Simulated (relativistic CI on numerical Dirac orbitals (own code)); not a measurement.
Radial Dirac CI calculation of Pu IV.

Command:

```sh
python run_levels.py task.json out
```

Input:

```
atom Pu  Z=94  charge=3  electrons=91
nucleus A=244  rms_radius_fm=5.8948
hamiltonian dirac-coulomb  breit=on  qed=on  c_scale=1
orbitals kli  potential=per-configuration
slater_scale 1
correlation none
mixing on
grid step=0.03 r_max=80.9
scf mixing=0.4 start=previous max_iterations=150 tolerance=2e-08 node_fill=0.05
configurations
  [Rn] 5f5
  [Rn] 5f4 7s
end
```

Output:

```
SCF 1: [Rn] 5f5
 iter      energy (Ha)   residual   last orbital (Ha)
    1    -29640.951559   1.75e+00     -1.21898
    2    -29653.895334   4.36e-01     -2.04623
    3    -29654.427612   2.25e-01     -1.96053
    4    -29654.546308   6.14e-02     -1.91137
    5    -29654.561548   8.96e-03     -1.89154
    6    -29654.561452   1.31e-03     -1.88361
    7    -29654.561485   2.84e-04     -1.88220
    8    -29654.561545   1.91e-05     -1.88195
    9    -29654.561544   8.45e-07     -1.88193
   10    -29654.561545   9.11e-07     -1.88193
   11    -29654.561544   3.12e-08     -1.88193
   12    -29654.561544   1.37e-08     -1.88193
SCF 2: [Rn] 5f4 7s
 iter      energy (Ha)   residual   last orbital (Ha)
    1    -29654.282169   8.32e-02     -1.04045
    2    -29654.346953   2.02e-02     -1.02495
    3    -29654.351883   1.23e-02     -1.00780
    4    -29654.352683   2.10e-03     -0.98313
    5    -29654.352738   2.14e-04     -0.98259
    6    -29654.352790   1.50e-04     -0.98268
    7    -29654.352763   6.17e-06     -0.98263
    8    -29654.352765   3.17e-07     -0.98263
    9    -29654.352765   1.21e-06     -0.98263
   10    -29654.352765   7.45e-09     -0.98263
orbital energies (Ha): 5p3/2 -8.8047  5d3/2 -5.2908  5d5/2 -4.9503  6s -2.9753  6p1/2 -2.2695  6p3/2 -1.8819  5f5/2 -1.2792  5f7/2 -1.2386
configuration averages (Ha): Dirac-Coulomb, Breit, QED
  5f5                         -29654.561544   40.659917   28.741769
  5f4 7s                      -29654.352765   40.664481   28.743791
levels: no., configuration, term, J, E (cm-1), weight
   1 5f5                    6H*  5/2              0.0  0.81
   2 5f5                    6H*  7/2           2697.4  0.88
   3 5f5                    6H*  9/2           5416.8  0.92
   4 5f5                    6F*  3/2           7862.4  0.79
   5 5f5                    6F*  1/2           7905.2  0.88
   6 5f5                    6H*  11/2          8001.9  0.91
   7 5f5                    6F*  5/2           8219.1  0.66
   8 5f5                    6H*  13/2         10400.0  0.85
   9 5f5                    6F*  7/2          10578.9  0.78
  10 5f5                    6H*  15/2         12444.4  0.72
  11 5f5                    6F*  9/2          13322.7  0.86
  12 5f5                    6F*  11/2         16076.9  0.87
  13 5f5                    4G*  5/2          16079.7  0.31
  14 5f5                    4M*  15/2         17557.8  0.57
lowest total energy -29585.381396 Ha
end: converged
```

Against the reference input this run has: start potential previous, grid step 0.03. The reference run ends at -29585.381946 Ha with Breit and QED terms.

With so few configurations and no correlation, terms lie too far apart (by 10 to 50 % or more near neutrality), their order can be wrong, and levels of other configurations are missing.
